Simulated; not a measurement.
Results of a calculation; reference values are marked as such.
Kinetic energies: the exact non-interacting value of the Kohn-Sham orbitals and orbital-free approximations, in hartree. Species: Lu2+ [Xe] 4f14 6s1; I2+ [Kr] 4d10 5s2 5p3; H 1s1; Th4+ [Rn]. Code: a radial shooting solver on a logarithmic mesh with Libxc functionals. Model: non-relativistic Kohn-Sham, exchange-only PBE, spin-polarised, spherical densities, point nucleus. Every spin shell is full or empty, so the densities are truly spherical. Functionals are evaluated on that one density, not self-consistently.

[
 {"functional": "exact", "Lu2+": "13850.7", "I2+": "6916.20", "H": "0.494320", "Th4+": "24355.7"},
 {"functional": "Thomas-Fermi", "Lu2+": "13177", "I2+": "6555.8", "H": "0.44848", "Th4+": "23277"},
 {"functional": "von Weizsacker", "Lu2+": "5111.7", "I2+": "2820.6", "H": "0.49432", "Th4+": "8288.5"},
 {"functional": "TF + vW", "Lu2+": "18289", "I2+": "9376.4", "H": "0.94280", "Th4+": "31565"},
 {"functional": "TF + vW/9", "Lu2+": "13745", "I2+": "6869.2", "H": "0.50340", "Th4+": "24198"},
 {"functional": "APBEK", "Lu2+": "13849", "I2+": "6923.9", "H": "0.50079", "Th4+": "24371"},
 {"functional": "revAPBEK", "Lu2+": "13869", "I2+": "6935.8", "H": "0.50520", "Th4+": "24402"},
 {"functional": "Pearson", "Lu2+": "13722", "I2+": "6853.4", "H": "0.47881", "Th4+": "24164"},
 {"functional": "LKT", "Lu2+": "16152", "I2+": "8213.9", "H": "0.79734", "Th4+": "28067"},
 {"functional": "PG1", "Lu2+": "15645", "I2+": "7934.6", "H": "0.76039", "Th4+": "27246"},
 {"functional": "DePristo-Kress", "Lu2+": "13816", "I2+": "6908.7", "H": "0.50261", "Th4+": "24310"}
]

Cost: 4 timed runs behind this took 0.05 to 0.28 s of wall time each, on one thread (processor not recorded).
